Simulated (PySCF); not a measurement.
Screening by computed properties: pick the candidate that meets the target.

Each SMILES stands for a single optimised conformer of the isolated species, non-relativistic unless stated; the electronic structure was computed with PySCF and density fitting.

Dipoles, sizes and rotational constants follow the conformer. The torsions of the flexible species, by atom-mapped SMILES:
- `[CH3:1][C:2]#[C:3][CH2:4][C:5]([F:6])([F:7])[F:8]`: C3–C4–C5–F6 180°
- `[F:1][C:2]([F:3])([F:4])[C:5]([F:6])([F:7])[GeH2:8][O:9][SiH3:10]`: F1–C2–C5–F6 -70°, C2–C5–Ge8–O9 47°, C5–Ge8–O9–Si10 74°
- `[F:1][C:2]([F:3])=[C:4]([F:5])[CH:6]1[CH2:7][CH2:8]1`: C2–C4–C6–C7 148°
- `[H]/[N:1]=[CH:2]\[SiH2:3][Br:4]`: N1–C2–Si3–Br4 1°

The conformers of `CS[C@@H]1CBCCC1` aren't listed.

Task: Wanted: electronic spatial extent ⟨r²⟩ about the centre of nuclear charge below 1700 bohr² (CAM-B3LYP/def2-SVPD) and vertical ionisation energy below 9.4 eV (ΔSCF CAM-B3LYP/def2-SVPD), at PBE0-D3(BJ)/def2-SVP geometries. Which candidate meets both?
A. `[SiH3][S][GaH2]`
B. `CC#CCC(F)(F)F`
C. `FC(F)=C(F)C1CC1`
D. `[GeH2]([O][SiH3])[C](F)(F)C(F)(F)F`

Result: C. Computed values:
| species | electronic spatial extent ⟨r²⟩ about the centre of nuclear charge | vertical ionisation energy |
| --- | --- | --- |
| [SiH3][S][GaH2] | 723 bohr² | 9.68 eV |
| FC(F)=C(F)C1CC1 | 1015 bohr² | 9.16 eV |
| CC#CCC(F)(F)F | 1216 bohr² | 10.06 eV |
| [GeH2]([O][SiH3])[C](F)(F)C(F)(F)F | 2156 bohr² | 10.89 eV |

Task: Wanted: lowest triplet excitation (Tamm–Dancoff) above 6 eV (TDA CAM-B3LYP/def2-SVPD) and HOMO–LUMO gap above 10 eV (CAM-B3LYP/def2-SVPD), at PBE0-D3(BJ)/def2-SVP geometries. Which candidate meets both?
A. `[SiH2](Br)/C=N\[H]`
B. `CC#CCC(F)(F)F`
C. `CS[C@@H]1CBCCC1`
D. `FC(F)(F)[C](F)(F)[GeH2][O][SiH3]`
E. `[SiH3][S][GaH2]`
F. `C(C1CC1)(F)=C(F)F`

Result: D. Computed values:
```csv
species,lowest triplet excitation (Tamm–Dancoff),HOMO–LUMO gap
[SiH2](Br)/C=N\[H],3.55 eV,8.92 eV
C(C1CC1)(F)=C(F)F,4.33 eV,9.41 eV
[SiH3][S][GaH2],4.47 eV,8.07 eV
CS[C@@H]1CBCCC1,5.11 eV,7.78 eV
CC#CCC(F)(F)F,5.35 eV,10.18 eV
FC(F)(F)[C](F)(F)[GeH2][O][SiH3],6.60 eV,10.40 eV
```

Task: Wanted: smallest rotational constant between 1 GHz and 1.3 GHz (PBE0-D3(BJ)/def2-SVP) and HOMO energy above -9.6 eV (CAM-B3LYP/def2-SVPD), at PBE0-D3(BJ)/def2-SVP geometries. Which candidate meets both?
A. `CC#CCC(F)(F)F`
B. `FC(F)=C(F)C1CC1`
C. `[SiH3][S][GaH2]`
D. `[GeH2]([O][SiH3])[C](F)(F)C(F)(F)F`

Result: B. Computed values:
```csv
species,smallest rotational constant,HOMO energy
[GeH2]([O][SiH3])[C](F)(F)C(F)(F)F,0.521 GHz,-10.15 eV
CC#CCC(F)(F)F,0.952 GHz,-9.08 eV
FC(F)=C(F)C1CC1,1.089 GHz,-8.25 eV
[SiH3][S][GaH2],1.592 GHz,-8.90 eV
```

Task: Wanted: static isotropic polarisability above 83 au (CAM-B3LYP/def2-SVPD) and lowest singlet excitation below 6 eV (TDDFT CAM-B3LYP/def2-SVPD), at PBE0-D3(BJ)/def2-SVP geometries. Which candidate meets both?
A. `C1CBC[C@H](C1)SC`
B. `CC#CCC(F)(F)F`
C. `[H]/N=C\[SiH2]Br`
D. `[SiH3][S][GaH2]`
E. `FC(F)(F)[C](F)(F)[GeH2][O][SiH3]`

Result: A. Computed values:
| species | static isotropic polarisability | lowest singlet excitation |
| --- | --- | --- |
| CC#CCC(F)(F)F | 62.8 au | 6.42 eV |
| [H]/N=C\[SiH2]Br | 67.1 au | 4.41 eV |
| [SiH3][S][GaH2] | 80.0 au | 5.16 eV |
| FC(F)(F)[C](F)(F)[GeH2][O][SiH3] | 86.2 au | 6.98 eV |
| C1CBC[C@H](C1)SC | 103.6 au | 5.38 eV |

Wall-clock times: PBE0-D3(BJ)/def2-SVP geometry optimisation (4 runs, 8 to 15 atoms), 18 s to 3.9 min each; TDDFT CAM-B3LYP/def2-SVPD (6 runs, 8 to 21 atoms), 43 s to 9.1 min each. They ran on one thread of various Arm Neoverse and Intel Xeon processors (where recorded). The times give a sense of scale, and aren't a controlled comparison. Some hosts were shared with other jobs, which can slow a run.
